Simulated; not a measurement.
The numbers below are computed, except where a source is named.
Species: Ds+. Configuration: [Hg] 5f14 6p(up 3, down 2) 6d9 7s1 (not the ground configuration). Level of theory: non-relativistic Kohn-Sham, LDA (Slater exchange, Perdew-Wang correlation), spin-polarised, spherical densities, point nucleus; open shells are filled with parallel spins first (spin-orbit coupling, left out, can overturn this in heavy ions); relativity is left out, which matters for an element this heavy (a radial shooting solver on a logarithmic mesh with Libxc functionals).

Normalised radial functions P(r) = r R(r), r in bohr:

```
   r/bohr * 6s up, o 6p up, + 6d up (the largest magnitude, 1.03, reaches the edge; | marks zero, & curves that meet)
 0.002642                             &  *
 0.004235                             +o *
 0.006845                             +o  *
  0.01097                             +  &
  0.01773                             *+   o
  0.02866                        *    | +   o
  0.04595                        *    | o +
  0.07425                       o     |   * +
     0.12                        o    |+     *
   0.1924                    * +      |        o
   0.3109                           *+| o
   0.4984              o              |          +    *
   0.8055             *           +   |           o
    1.302  *    +                     |                          o
    2.087            +        *       |          o
    3.373                       +    *|o
    5.451                            +&
    8.738                             &
```

6s up: eigenvalue -80.693 eV, 5 radial nodes at r = 0.0174, 0.0635, 0.153, 0.322, 0.665 bohr, <r> = 1.21 bohr, 90 % of the charge inside 1.71 bohr. 6p up: eigenvalue -56.300 eV, 4 radial nodes at r = 0.0540, 0.146, 0.321, 0.686 bohr, <r> = 1.32 bohr, 90 % of the charge inside 1.88 bohr. 6d up: eigenvalue -19.006 eV, 3 radial nodes at r = 0.126, 0.316, 0.740 bohr, <r> = 1.74 bohr, 90 % of the charge inside 2.61 bohr.

Timing: the calculation behind this needed 0.29 s (wall time) on one thread (processor not recorded).
